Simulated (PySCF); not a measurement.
# Electronic absorption of CF3C≡CCF3

CF3C≡CCF3, C4F6.
Atom-mapped SMILES: `[F:1][C:2]([F:3])([F:4])[C:5]#[C:6][C:7]([F:8])([F:9])[F:10]`

Structure used (GFN2-xTB), in Å, numbered top down from 1:
```xyz
10
C4F6 angstrom
F      2.6385    0.7942   -0.6858
C      2.0604   -0.1061    0.1129
F      2.4929    0.1211    1.3553
F      2.5023   -1.3120   -0.2523
C      0.5980   -0.0283    0.0326
C     -0.5961    0.0312   -0.0381
C     -2.0587    0.1072   -0.1175
F     -2.6352   -0.7898    0.6861
F     -2.5016    1.3142    0.2428
F     -2.4916   -0.1270   -1.3586
```

The calculation used TDDFT wB97X-D/def2-SVPD, vertical, gas phase, core orbitals frozen in the response in PySCF.

**Question.** Predict the UV-vis stick spectrum at this level.

**Answer.** 

```json
{"state": "S1", "E (eV)": "6.37", "E (kJ/mol)": "614", "λ (nm)": "194.7", "f": "0.0000", "symmetry": "–", "main configurations (H = HOMO, L = LUMO)": "H-1/H→L/L+1 (≥92%)"}
{"state": "S2", "E (eV)": "6.64", "E (kJ/mol)": "641", "λ (nm)": "186.6", "f": "0.0002", "symmetry": "–", "main configurations (H = HOMO, L = LUMO)": "H-1/H→L/L+1 (98%)"}
{"state": "S3", "E (eV)": "6.64", "E (kJ/mol)": "641", "λ (nm)": "186.6", "f": "0.0001", "symmetry": "–", "main configurations (H = HOMO, L = LUMO)": "H-1/H→L/L+1 (98%)"}
{"state": "S4", "E (eV)": "9.52", "E (kJ/mol)": "918", "λ (nm)": "130.3", "f": "0.076", "symmetry": "Eu", "main configurations (H = HOMO, L = LUMO)": "H-1/H→L+2 (≥87%), H-1/H→L+4 (≥9%)"}
{"state": "S5", "E (eV)": "9.52", "E (kJ/mol)": "918", "λ (nm)": "130.3", "f": "0.077", "symmetry": "Eu", "main configurations (H = HOMO, L = LUMO)": "H-1/H→L+2 (≥87%), H-1/H→L+4 (≥9%)"}
{"state": "S6", "E (eV)": "9.98", "E (kJ/mol)": "963", "λ (nm)": "124.2", "f": "1.517", "symmetry": "A2u", "main configurations (H = HOMO, L = LUMO)": "H-1/H→L/L+1 (≥84%)"}
{"state": "S7", "E (eV)": "10.27", "E (kJ/mol)": "991", "λ (nm)": "120.7", "f": "0.0000", "symmetry": "–", "main configurations (H = HOMO, L = LUMO)": "H-4→L/L+1 (≥84%)"}
{"state": "S8", "E (eV)": "10.27", "E (kJ/mol)": "991", "λ (nm)": "120.7", "f": "0.0000", "symmetry": "–", "main configurations (H = HOMO, L = LUMO)": "H-4→L/L+1 (≥84%)"}
```

Triplets, Tamm–Dancoff:

```json
{"state": "T1", "E (eV)": "5.20", "λ (nm)": "238.4", "main configurations (H = HOMO, L = LUMO)": "H-1/H→L/L+1 (≥89%)"}
{"state": "T2", "E (eV)": "5.79", "λ (nm)": "214.2", "main configurations (H = HOMO, L = LUMO)": "H-1/H→L/L+1 (≥96%)"}
{"state": "T3", "E (eV)": "5.79", "λ (nm)": "214.2", "main configurations (H = HOMO, L = LUMO)": "H-1/H→L/L+1 (≥96%)"}
```

The lowest singlet lies at 6.37 eV (195 nm, vacuum ultraviolet) and is dark (f under 0.0005); its leading configuration is HOMO-1/HOMO→LUMO/LUMO+1 (≥92%). The strongest level in the table is S6 at 9.98 eV (124 nm, f = 1.517). S2/S3, S4/S5 and S7/S8 lie within about 0.01 eV of each other in each set; the point group D3d has degenerate representations, and within a degenerate level the listed configurations can mix freely. Löwdin shares by element: HOMO (one of a set within 0.03 eV) carbon 82% or more (atoms not listed hold the other 18%); LUMO (one of a set within 0.03 eV) carbon 76% (atoms not listed hold the other 24%). Weighted by f, the mean energy of these states is 9.94 eV. Of the 8 states listed, 3 reach f = 0.01 and 5 stay under 0.0005. The oscillator strengths of these states sum to 1.670; summed over the whole spectrum of an exact calculation they would give the number of electrons, 78 (Thomas–Reiche–Kuhn). Symmetry labels in D3d follow from the direction of the transition dipole and are given only for states with f of 0.002 or more. Orbitals of the list HOMO-3 to LUMO+2 that lie within 0.01 eV of each other are written together with a slash and their weights summed (≥ marks a lower bound); for degenerate orbitals outside that list single weights are arbitrary. Only the lowest 8 singlets were computed, as vertical energies without vibronic structure.

The TDDFT wB97X-D/def2-SVPD run behind this (10 atoms in its input) took 30 s (wall time) on one thread (processor not recorded).
